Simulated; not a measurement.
Program: an electronic-structure code. Geometries: PBE0-D4/def2-TZVP. ΔE: electronic, gas phase. CCSD(T)/CBS is the MP2 limit (def2-TZVPP, def2-QZVPP) plus CCSD(T) − MP2 in def2-TZVPP, frozen cores. This one scheme is used for every species. DFT in def2-TZVPP. B3LYP here is the variant with VWN-RPA as its local correlation; programs differ in this. For Ga outer-core shells are correlated without core-valence functions, which leaves a few kJ/mol of doubt a bond. Scalar relativity is left out up to krypton. One conformer a species, not always the lowest.

Consider the ligand exchange at a Ga–C bond: `O=[CH][GaH][SiH3]` + H₂S → `[SiH3][GaH][SH]` + `C=O`.

`O=[CH][GaH][SiH3]`:

Cartesian coordinates in Å:
```
O 0.322 2.599 0.560
C -0.645 2.019 0.120
Ga -0.634 0.088 0.695
Si 0.714 -1.494 -0.525
H -1.378 2.582 -0.505
H -1.334 -0.238 2.064
H 1.556 -2.324 0.378
H 1.596 -0.822 -1.517
H -0.198 -2.410 -1.268
```

H₂S:

```xyz
3

S    -0.013   -0.251    0.566
H    -0.349   -0.694   -0.654
H     0.362    0.945    0.088
```

`[SiH3][GaH][SH]`:

Cartesian coordinates in Å:
```
Si -0.891 0.905 -0.360
Ga 0.572 -0.438 0.994
S 1.809 -1.974 0.009
H -0.796 0.513 -1.793
H -0.534 2.346 -0.242
H -2.304 0.745 0.079
H 0.784 -0.376 2.544
H 1.361 -1.720 -1.231
```

`C=O`:

```xyz
4

C    -0.004   -0.002    0.001
O     0.997    0.564   -0.325
H    -0.927    0.034   -0.612
H    -0.066   -0.596    0.936
```

```
             level  ΔE (kJ/mol)  difference from CCSD(T)/CBS
       LDA (SPW92)       -120.3                          9.8
         revPBE-D4       -120.7                          9.4
           PBE0-D4       -129.6                          0.5
          B3LYP-D4       -126.3                          3.8
           ωB97X-V       -126.8                          3.3
            B2PLYP       -128.7                          1.4
           r2SCANh       -129.6                          0.5
             BHLYP       -132.2                         -2.1
           LC-ωPBE       -126.0                          4.1
RPA@PBE/def2-TZVPP       -123.7                          6.4
       HF/def2-SVP       -139.6                         -9.5
      MP2/def2-SVP       -137.0                         -6.9
    MP2/def2-TZVPP       -134.8                         -4.7
SCS-MP2/def2-TZVPP       -132.1                         -2.0
CCSD(T)/def2-TZVPP       -128.5                          1.6
    MP2/def2-QZVPP       -135.3                         -5.2
       CCSD(T)/CBS       -130.1                            0
```

Largest T1 diagnostic among the species: 0.017.

In def2-TZVPP, CCSD(T) changes the Hartree–Fock value by +10.3 kJ/mol (the triples alone add +0.7 kJ/mol) and MP2 changes it by +4.0 kJ/mol. From PBE to PBE0 (25 % exact exchange), in def2-TZVPP and without D4, ΔE moves by −8.0 kJ/mol.

CCSD(T)/CBS has its own doubt, a few kJ/mol and more with outer-core shells, so smaller differences from it don't rank the levels.

Wall-clock times of runs on species here (3 to 9 atoms): revPBE-D4/def2-TZVPP single point (4 runs), 0.15 to 2.5 s each on 2 to 4 threads; PBE0-D4/def2-TZVPP single point (4 runs), 0.25 to 4 s each on 2 to 4 threads; B3LYP-D4/def2-TZVPP single point (4 runs), 0.25 to 6 s each on 2 to 4 threads; CCSD(T)/def2-QZVPP single point (2 runs), 7 to 8 s each on 2 threads; CCSD(T)/def2-TZVPP single point (4 runs), 0.3 s to 2 min each on 2 to 4 threads; PBE0-D4/def2-TZVP vibrational analysis (4 runs), 2.9 s to 2.4 min each on 2 to 4 threads. They ran on Arm Neoverse V1 or Intel Xeon Platinum 8259CL (where recorded). Some hosts were shared, and the program was a development build.
